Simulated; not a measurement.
Values are calculated unless marked as measured or tabulated.
Species: Cs XXIV. Configuration: [Ar] 3d10 4s2 4p2 (the NIST ground configuration). Code: a radial shooting solver on a logarithmic mesh with Libxc functionals. Model: Dirac Kohn-Sham, PBE, spin-unpolarised, spherical densities, finite nucleus; open shells are shared between the two j in proportion to 2j + 1; Fermi nuclear charge, rms radius 4.8041 fm.

Normalised radial functions P(r) = r R(r) (large component), r in bohr:

```
   r/bohr * 3d3/2, o 4p3/2 (the largest magnitude, 1.98, reaches the edge; | marks zero, & curves that meet)
 0.001319                             &
  0.00169                             &
 0.002148                             &
 0.002753                             &
   0.0035                             &
 0.004485                             &
 0.005747                             &
 0.007306                             *o
 0.009362                             *o
   0.0119                             * o
  0.01525                             * o
  0.01954                             *  o
  0.02484                             |*  o
  0.03184                             | *   o
  0.04047                             |  *   o
  0.05186                             |    *  o
  0.06646                             |       &
  0.08449                             |     o     *
   0.1083                             | o              *
   0.1376                         o   |                     *
   0.1764                   o         |                         *
    0.226                 o           |                          *
   0.2873                     o       |                       *
   0.3682                             |  o              *
   0.4681                             |          *  o
   0.5998                             |    *              o
   0.7686                             | *              o
   0.9771                             *         o
    1.252                             *  o
    1.592                             *o
     2.04                             &
```

3d3/2: eigenvalue -1379.4 eV, 0 radial nodes, <r> = 0.265 bohr, 90 % of the charge inside 0.414 bohr. 4p3/2: eigenvalue -719.48 eV, 2 radial nodes at r = 0.116, 0.349 bohr, <r> = 0.645 bohr, 90 % of the charge inside 0.920 bohr.

The run behind this took 0.12 s on one thread (processor not recorded).
